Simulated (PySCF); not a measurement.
Isomers of C6H8N2. Computed with PySCF, TDDFT CAM-B3LYP/def2-SVPD, vertical, gas phase, core orbitals frozen in the response. Geometries: GFN2-xTB; one conformer of each isolated species. Triplets are in the Tamm–Dancoff approximation. 'Strongest' means the level of largest summed f among the lowest 8 singlets; it needn't be the same kind of state in each.

Question: Rank by computed LUMO energy, highest first.
A. `C=Cc1nccn1C`
B. `C=C/C=N\N=C\C=C`
C. `CNc1ccncc1`
D. `CNC1=CC=CC=N1`
E. `Cc1ccnnc1C`

Answer: C (0.85 eV), D (0.59 eV), A (0.26 eV), E (-0.04 eV), B (-0.33 eV).

```tsv
SMILES	LUMO (eV)	strongest (eV)	f (S1)	S1 (eV)	f (strongest)	first f ≥ 0.01 (nm)	S1 mainly
CNc1ccncc1	0.85	6.95	0.019	5.19	0.47	239	H→L (78%)
CNc1ccccn1	0.59	5.72	0.082	4.72	0.21	263	H→L (94%)
C=Cc1nccn1C	0.26	4.94	0.424	4.94	0.42	251	H→L (97%)
Cc1ccnnc1C	-0.04	7.19	0.004	3.76	0.04	218	H→L (98%)
C=C/C=N\N=C\C=C	-0.33	5.12	0.061	4.12	1.20	301	H→L (76%)
```

H and L stand for HOMO and LUMO.

- `CNc1ccncc1`: Löwdin shares by element: HOMO nitrogen 46%, carbon 23% or more (atoms not listed hold the other 31%); LUMO carbon 65% or more (atoms not listed hold the other 35%).
- `CNc1ccccn1`: Löwdin shares by element: HOMO carbon 38% or more, nitrogen 29% or more (atoms not listed hold the other 33%); LUMO carbon 54% or more, nitrogen 19% or more (atoms not listed hold the other 27%).
- `C=Cc1nccn1C`: Löwdin shares by element: HOMO carbon 67% or more (atoms not listed hold the other 33%); LUMO carbon 57% or more, nitrogen 9% or more (atoms not listed hold the other 34%).
- `Cc1ccnnc1C`: Löwdin shares by element: HOMO nitrogen 77%, carbon 15% or more; LUMO carbon 39% or more, nitrogen 38% (atoms not listed hold the other 23%).
- `C=C/C=N\N=C\C=C`: Löwdin shares by element: HOMO nitrogen 43%, carbon 27% or more (atoms not listed hold the other 30%); LUMO nitrogen 31%, carbon 31% or more (atoms not listed hold the other 38%).

Time and hardware: 5 timed runs behind this (TDDFT CAM-B3LYP/def2-SVPD; inputs of 16 atoms) took 36 to 53 s of wall time each (median 47 s), on one thread of Arm Neoverse V2 or Intel Xeon Platinum 8375C (where recorded). Some hosts were shared with other jobs, which can slow a run.
